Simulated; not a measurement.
All-electron atom: the americium ion Am76+ in [Ar] 3d1. Method: scalar-relativistic Kohn-Sham, r2SCAN, spin-polarised, spherical densities, finite nucleus; open shells are filled with parallel spins first (spin-orbit coupling, left out, can overturn this in heavy ions); meta-GGA in the generalised Kohn-Sham scheme; Fermi nuclear charge, rms radius 5.9048 fm; computed with a radial shooting solver on a logarithmic mesh with Libxc functionals.

Radial electron density D(r) = 4 pi r^2 rho(r):

r (bohr)   D(r) (e/bohr)  spin D(r)
0.0006681          15.41  -0.000110
0.0008425          20.89  -0.000148
0.001063           28.05  -0.000197
0.00134            37.21  -0.000259
0.00169            48.64  -0.000334
0.002131           62.43  -0.000421
0.002688           78.33  -0.000517
0.003389           95.54  -0.000613
0.004274           112.5  -0.000687
0.00539            127.0  -0.000693
0.006798           136.2  -0.000500
0.008573           137.9   0.000311
0.01081            132.4    0.00310
0.01363            123.7     0.0121
0.0172             119.9     0.0396
0.02169            129.0      0.118
0.02735            151.2      0.326
0.03449            171.7      0.817
0.04349            168.0       1.84
0.05485            132.1       3.62
0.06917            89.05       6.08
0.08724            74.16       8.34
0.11               84.47       8.88
0.1387             79.64       6.85
0.175              46.65       3.53
0.2207             15.03       1.10
0.2783             2.365      0.181
0.3509            0.1563     0.0134
0.4426          0.003547   0.000365

D(r) has 3 maxima, at r = 0.00804, 0.0380, 0.120 bohr, and minima at 0.0167, 0.0852 bohr, inside which lie 1.85, 10.51 electrons.

Run time: the calculation behind this took 0.18 s of wall time on one thread (processor not recorded).
